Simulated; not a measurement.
All-electron atom: As4+ in [Ar] 3d10 4s1 (the NIST ground configuration). Calculated with a radial shooting solver on a logarithmic mesh with Libxc functionals: Dirac Kohn-Sham, exchange-only LDA, spin-unpolarised, spherical densities, point nucleus.

Normalised radial functions P(r) = r R(r) (large component), r in bohr:

| r | 3p1/2 | 3p3/2 | 4p3/2 |
|---|---|---|---|
| 0.003362 | 0.0067 | 0.0045 | 0.0015 |
| 0.004976 | 0.0128 | 0.0095 | 0.0032 |
| 0.007423 | 0.0251 | 0.0202 | 0.0068 |
| 0.01099 | 0.0487 | 0.0414 | 0.0140 |
| 0.01639 | 0.0945 | 0.0838 | 0.0284 |
| 0.02426 | 0.1752 | 0.1604 | 0.0543 |
| 0.0359 | 0.3072 | 0.2882 | 0.0975 |
| 0.05355 | 0.4964 | 0.4754 | 0.1604 |
| 0.07925 | 0.6847 | 0.6681 | 0.2242 |
| 0.1182 | 0.7263 | 0.7254 | 0.2394 |
| 0.175 | 0.3992 | 0.4229 | 0.1284 |
| 0.261 | -0.3747 | -0.3323 | -0.1343 |
| 0.3863 | -1.1658 | -1.1315 | -0.3760 |
| 0.5717 | -1.3560 | -1.3529 | -0.3146 |
| 0.8529 | -0.8697 | -0.8891 | 0.1434 |
| 1.262 | -0.3088 | -0.3248 | 0.6664 |
| 1.883 | -0.0489 | -0.0534 | 0.7980 |
| 2.787 | -0.0027 | -0.0031 | 0.4533 |
| 4.157 | 0.0000 | 0.0000 | 0.1033 |
| 6.153 | 0.0000 | 0.0000 | 0.0072 |

3p1/2: eigenvalue -185.08 eV, 1 radial node at r = 0.220 bohr, <r> = 0.610 bohr, 90 % of the charge inside 0.936 bohr. 3p3/2: eigenvalue -180.04 eV, 1 radial node at r = 0.224 bohr, <r> = 0.620 bohr, 90 % of the charge inside 0.952 bohr. 4p3/2 (empty): eigenvalue -43.467 eV, 2 radial nodes at r = 0.217, 0.770 bohr, <r> = 1.91 bohr, 90 % of the charge inside 2.79 bohr.

Cost: the run behind this needed 0.13 s on one thread (processor not recorded).
